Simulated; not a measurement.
Q: Numerical settings for neutral californium, [Rn] 5f10 7s2. All-electron calculation, Dirac Kohn-Sham, PBEsol, spin-unpolarised, spherical densities, finite nucleus; open shells fill j = l - 1/2 first; Fermi nuclear charge, rms radius 5.84 fm (estimated from 0.836 A^(1/3) + 0.57 fm). Program: a radial shooting solver on a logarithmic mesh with Libxc functionals. The defaults (mesh step 0.008 in ln r, mesh end at 40 bohr or more with all orbitals vanishing there, Anderson mixing 0.5 over 9 steps, residual threshold near 1e-9 with the energy settled to 1e-9 hartree or 1e-11 of itself, here a cap of 85 iterations) give E = -33067.853 hartree and 5f7/2 at -3.109 eV in 16 iterations. Run on one thread of a shared host, so times are rough (Intel(R) Xeon(R) Platinum 8488C): 0.25 s of CPU time, 0.25 s wall, 16 iterations on 2440 mesh points. One setting is changed at a time: mesh step in ln r 0.05; mesh step in ln r 0.005; mesh step in ln r 0.02; mesh end (bohr) 1; mesh end (bohr) 12; residual threshold 0.01; residual threshold 1e-05; mixing 0.01; linear mixing, mixing 0.2; linear mixing, mixing 1; mixing history 20; iteration cap 8. Which runs fail to converge, and which converge to a wrong energy?

A: Not converged within the cap: mixing 0.01; linear mixing, mixing 0.2; linear mixing, mixing 1; iteration cap 8. Settled on a wrong energy, with an occupied level pushed above zero by the early mesh end: mesh end (bohr) 1 (+507 hartree). Apart from these: no run marked as converged misses the energy by more than 1 mhartree.
